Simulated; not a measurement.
Reactions of `CSC`.

Computed with an electronic-structure code on PBE0-D4/def2-TZVP structures; ΔE is electronic, products minus reactants. CBS: MP2 limit from def2 TZ/QZ plus the TZ coupled-cluster correction, frozen cores. This one scheme is used for every species, atoms too. Functionals use def2-TZVPP. B3LYP here is the variant with VWN-RPA as its local correlation; programs differ in this. No spin–orbit coupling; open shells (•) take unrestricted orbitals. Spin–orbit coupling would lower the free atoms: a little for C, F, S. Elements past krypton have def2 core potentials. Bonds to In, Nb, Sb are less sure, by a few kJ/mol each and by 10 to 20 or more in all where they break to atoms, as the def2 sets lack core-valence functions. One conformer a species, not always the lowest.

| reaction | ωB97M-V (kcal/mol) | HF/CBS(def2) (kcal/mol) | r2SCAN-D4 (kcal/mol) | B3LYP-D4 (kcal/mol) |
| --- | --- | --- | --- | --- |
| `CSC` + F• → `[CH2]SC`• + H–F | -38.3 | -17.8 | -42.0 | -39.9 |
| `CSC` + `[OH][Sb]([F])[F]` → `C[O][Sb]([F])[F]` + CH₃SH | 11.9 | 9.7 | 12.1 | 10.8 |
| `CSC` → `[CH2]` (triplet) + CH₃SH | 104.0 | 67.8 | 98.4 | 101.8 |
| `CSC` → `[CH2]SC`• + H• | 100.6 | 79.0 | 95.5 | 98.4 |
| `CSC` + `[SiH3]`• → `[CH2]SC`• + SiH₄ | 3.4 | 2.8 | 3.4 | 2.9 |
| `CSC` + `[NH]=[Nb]([F])([F])[F]` → `C[N]=[Nb]([F])([F])[F]` + CH₃SH | 1.9 | 0.3 | 0.9 | 0.1 |
| `CSC` + `[F][In]([F])[SH]` → `C[S][In]([F])[F]` + CH₃SH | 3.6 | 3.8 | 3.4 | 2.9 |
| `CSC` → 2 C• + 6 H• + S• | 771.7 | 573.9 | 770.0 | 768.7 |
| `CSC` + `[CH3]`• → `[CH2]SC`• + CH₄ | -12.1 | -6.3 | -12.4 | -12.9 |
| `CSC` + `CNN` → `CN(C)N` + CH₃SH | 1.9 | 2.3 | 1.8 | 1.9 |

Give the CCSD(T)/CBS values in the same order. (Best estimate.)

Computed: -40.7, 12.0, 103.5, 101.8, 4.5, 0.8, 3.2, 768.6, -11.1, 1.8 kcal/mol.

Largest T1 diagnostic: 0.021, for `[NH]=[Nb]([F])([F])[F]`.

Wall-clock times of runs on species here (2 to 12 atoms): PBE0-D4/def2-TZVPP single point (17 runs), 0.15 to 7.5 s each; PBE0-D4/def2-TZVP vibrational analysis (15 runs), 1.2 s to 5.6 min each. They ran on 2 to 4 threads of various AMD EPYC, Arm Neoverse and Intel Xeon processors (where recorded). Some hosts were shared, so the times are rough. The program was a development build.
